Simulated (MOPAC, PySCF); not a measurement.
C₄H₄BFS, SMILES `Fc1cscc1B`, neutral singlet in the gas phase. 

Z-matrix (Å, degrees):
```
C
C 1 1.3901
H 2 1.0896 1 126.47
C 1 1.4412 2 109.02 3 180.00
F 4 1.3314 1 121.73 2 -180.00
C 4 1.3663 5 122.80 1 -180.00
H 6 1.0875 4 128.06 5 0.00
B 1 1.5304 2 123.77 3 -0.01
H 8 1.2042 1 121.13 2 -179.98
H 8 1.2066 9 119.78 1 180.00
S 2 1.7152 3 120.03 1 -180.00
```
Charge 0, multiplicity 1.

All levels are single points at this geometry (B3LYP-D3(BJ)/def2-SVP); Pople sets use spherical d functions. Orbital energies aren't observables, and empty levels follow the basis.

```tsv
level	HOMO (eV)	LUMO (eV)	gap (eV)	dipole (D)	vertical IE, Delta-SCF (eV)
B3LYP-D3(BJ)/def2-TZVP in PySCF	-7.01	-2.28	4.72	2.15	9.16
B3LYP/3-21G in PySCF	-6.85	-2.03	4.82	1.93	–
B3LYP/6-311+G** in PySCF	-7.07	-2.32	4.75	2.24	–
B3LYP/LANL2DZ in PySCF	-7.18	-2.27	4.92	2.30	–
PBE/6-31G* in PySCF	-5.86	-2.64	3.22	1.98	8.91
AM1 in MOPAC	-9.40	-0.45	8.95	2.09	–
PM3 in MOPAC	-9.99	-1.22	8.77	2.22	–
PM6 in MOPAC	-9.40	-1.03	8.37	1.94	–
PM7 in MOPAC	-9.35	-1.26	8.09	2.03	–
```
